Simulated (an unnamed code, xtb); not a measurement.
## Isomers of C6H5FSe in order of energy

6 gas-phase structures of C6H5FSe, from a drawn sample of its isomers (lower ones may exist). Each was relaxed with GFN2-xTB; where two conformers were screened, the lower at r2SCAN-D4/def2-SVP is listed:

A. `Fc1ccccc1[SeH]`, a singlet
B. `C=Cc1cc(F)c[se]1`, a singlet
C. `Fc1ccc([SeH])cc1`, a singlet
D. `C=Cc1cc[se]c1F`, a singlet
E. `Fc1cccc([SeH])c1`, a singlet
F. `C=Cc1c[se]cc1F`, a singlet

Problem. Make a reasoned guess at their ranking by r2SCAN-D4/def2-SVP single-point energy.

Solution. Calculated order at r2SCAN-D4/def2-SVP: A (0.000), C (0.080), E (0.087), B (1.102), F (1.188), D (1.308) eV. Less than 1 kcal/mol parts C and E, so the order within that pair means little.

Energies above the lowest of each column, in eV; the last columns are at PBE-D3(BJ)/def2-SVP geometries and were run for some of them only (a dash: not run or not comparable):

```csv
structure,GFN2-xTB,HF/STO-3G,r2SCAN-D4/def2-SVP,PBE-D3(BJ)/def2-SVP,CCSD(T)/def2-SVP + ΔMP2/def2-TZVPP
A,0.000,0.000,0.000,0.000,0.000
C,0.110,0.128,0.080,0.053,0.026
E,0.119,0.138,0.087,0.024,0.001
B,1.010,1.245,1.102,–,–
F,1.084,1.279,1.188,–,–
D,1.153,1.260,1.308,–,–
```

Every level run on A puts it lowest or level with the lowest. CCSD(T)/def2-SVP + ΔMP2/def2-TZVPP orders those it was run on as A (0.000), E (0.001), C (0.026) eV. Less than 1 kcal/mol parts A and E; E and C, so the order within those pairs means little. Flexible structures stand in one conformer each, not always the lowest. Frequencies (GFN2-xTB) were run for A, C, E alone. ΔMP2 is the change of the MP2 energy from the smaller to the larger basis.

Over these structures GFN2-xTB departs from r2SCAN-D4/def2-SVP by 0.069 eV on average once a common shift is removed. The r2SCAN-D4/def2-SVP energy: about 3.6 s on a shared host (unnamed code).

Hardware for the timed runs behind this: 2 threads of Intel Xeon at 2.7 GHz. The machines were shared with other jobs. The unnamed code was a development build.
